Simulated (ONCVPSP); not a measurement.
Building the ONCV potential for Te (PBE, fully relativistic).

* Element: Te (Z = 52)
* Generator: ONCVPSP 4.0.1
* Type: optimised norm-conserving Vanderbilt (ONCV)
* Functional: PBE
* Relativity: fully relativistic
* Frozen core: [Kr]
* Valence charge: 16
* Reference configuration: 4d10 5s1.5 5p4.5
* Partial waves: 5s: rc 1.95 bohr, ncon 3, nbas 6, qcut 3.8 1/bohr, 2 projectors, debl 3.1 Ha; 5p: rc 1.95 bohr, ncon 4, nbas 7, qcut 4.5 1/bohr, 2 projectors, debl 3.9 Ha; 4d: rc 0.90 bohr, ncon 4, nbas 9, qcut 12.3 1/bohr, local
* Local potential: the d channel
* Core correction: none

Open shells are filled in proportion to 2j + 1.

(1) Estimate the cutoffs (Ha) at which the residual kinetic energy of the hardest occupied pseudo-wave falls to 1 and 0.1 mHa per electron.

(2) Does the potential have ghost states?

(3) Which valence shell sets the plane-wave cutoff?

(4) Tests: 4d10 5s2 5p4; 4d10 5s2 5p3; 4d10 5s2 5p2; 4d10 5s0 5p6. Which has the largest error in its energy relative to the reference configuration, and how large is it?

## Answers

(1) 56 Ha and 66 Ha.

(2) Ghosts flagged at negative energy: s at -195.9 eV; GHOST(+) flagged for p3/2 at 13.5 eV, p1/2 at 23.3 eV. A true bound ghost makes a file unfit for plane-wave use.

(3) 4d: 56 Ha for 1 mHa per electron, against 7 Ha for 5s.

(4) 4d10 5s0 5p6, with -6.9 meV (all-electron minus pseudo) on +14.04 eV.

Run time: the ONCVPSP run behind this took 4.5 s of wall time on one thread (processor not recorded).
